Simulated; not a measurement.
Results of a calculation; reference values are marked as such.
Species: Fr59+. Configuration: [Ar] 3d10.

Level of theory: Dirac Kohn-Sham, PBE, spin-unpolarised, spherical densities, finite nucleus; Fermi nuclear charge, rms radius 5.6951 fm (a radial shooting solver on a logarithmic mesh with Libxc functionals).

Energy parts (hartree):
total: -21389.5088
kinetic: 25880.5477
electron-nucleus: -50378.2944
Hartree: 3404.5336
exchange-correlation: -296.2957

Orbitals (lengths in bohr, moments of r in powers of bohr; r(max) is where P^2 peaks; r(90%) holds 90 % of the orbital's charge):
orbital  occ.  eigenvalue (hartree)    r(max)      <r^2>  r(90%)
1s1/2       2             -3848.339  0.008953  0.0003057  0.0273
2s1/2       2             -808.7118   0.05270   0.004521  0.0966
2p1/2       2             -784.4625   0.03809   0.003144  0.0840
2p3/2       4             -676.8947   0.04636   0.004303  0.0965
3s1/2       2             -289.7687    0.1469    0.02813   0.230
3p1/2       2             -279.0407    0.1362    0.02527   0.221
3p3/2       4             -253.3996    0.1521    0.03077   0.243
3d3/2       4             -236.5577    0.1170    0.02299   0.217
3d5/2       6             -231.1017    0.1213    0.02444   0.223

The highest occupied level is 3d5/2 at -6288.6 eV. For comparison, the ionisation energy in NIST's Atomic Spectra Database is 6365 eV (theoretical). In exact Kohn-Sham theory the highest level is minus the ionisation energy, but local and semilocal functionals leave it too shallow, through self-interaction and a potential that decays too fast; potentials with the right tail come closer.

The calculation behind this took 0.07 s of wall time on one thread (processor not recorded).
